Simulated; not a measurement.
Species: neutral neptunium. Configuration: [Rn] 5f4 6d1 7s2 (the NIST ground configuration). Method: scalar-relativistic Kohn-Sham, PBEsol, spin-unpolarised, spherical densities, finite nucleus; Fermi nuclear charge, rms radius 5.7436 fm; computed with a radial shooting solver on a logarithmic mesh with Libxc functionals.

Radial electron density D(r) = 4 pi r^2 rho(r):

| r (bohr) | D(r) (e/bohr) |
|---|---|
| 0.000631 | 12.63 |
| 0.0007405 | 15.69 |
| 0.000869 | 19.41 |
| 0.00102 | 23.90 |
| 0.001197 | 29.27 |
| 0.001404 | 35.63 |
| 0.001648 | 43.07 |
| 0.001934 | 51.63 |
| 0.002269 | 61.30 |
| 0.002663 | 71.97 |
| 0.003125 | 83.41 |
| 0.003668 | 95.22 |
| 0.004304 | 106.8 |
| 0.005051 | 117.4 |
| 0.005927 | 126.2 |
| 0.006956 | 132.2 |
| 0.008162 | 134.7 |
| 0.009579 | 133.6 |
| 0.01124 | 129.4 |
| 0.01319 | 123.7 |
| 0.01548 | 119.1 |
| 0.01817 | 118.8 |
| 0.02132 | 125.2 |
| 0.02502 | 138.9 |
| 0.02936 | 157.3 |
| 0.03445 | 174.4 |
| 0.04043 | 183.2 |
| 0.04744 | 179.0 |
| 0.05568 | 164.5 |
| 0.06534 | 149.4 |
| 0.07667 | 145.6 |
| 0.08998 | 156.8 |
| 0.1056 | 172.8 |
| 0.1239 | 175.1 |
| 0.1454 | 154.9 |
| 0.1706 | 125.0 |
| 0.2002 | 108.8 |
| 0.235 | 115.2 |
| 0.2758 | 127.1 |
| 0.3236 | 120.9 |
| 0.3798 | 93.44 |
| 0.4457 | 63.18 |
| 0.523 | 46.23 |
| 0.6137 | 41.33 |
| 0.7202 | 37.83 |
| 0.8452 | 30.51 |
| 0.9918 | 22.05 |
| 1.164 | 15.93 |
| 1.366 | 12.27 |
| 1.603 | 9.443 |
| 1.881 | 6.656 |
| 2.207 | 4.219 |
| 2.59 | 2.553 |
| 3.04 | 1.628 |
| 3.567 | 1.129 |
| 4.186 | 0.7805 |
| 4.912 | 0.4826 |
| 5.765 | 0.2485 |
| 6.765 | 0.1037 |
| 7.939 | 0.03477 |
| 9.316 | 0.009159 |
| 10.93 | 0.001839 |
| 12.83 | 0.0002772 |

D(r) has 4 maxima, at r = 0.00843, 0.0417, 0.116, 0.287 bohr, and minima at 0.0170, 0.0737, 0.205 bohr, inside which lie 1.84, 10.84, 30.09 electrons.

Time and hardware: the run behind this took 0.2 s of wall time on one thread (processor not recorded).
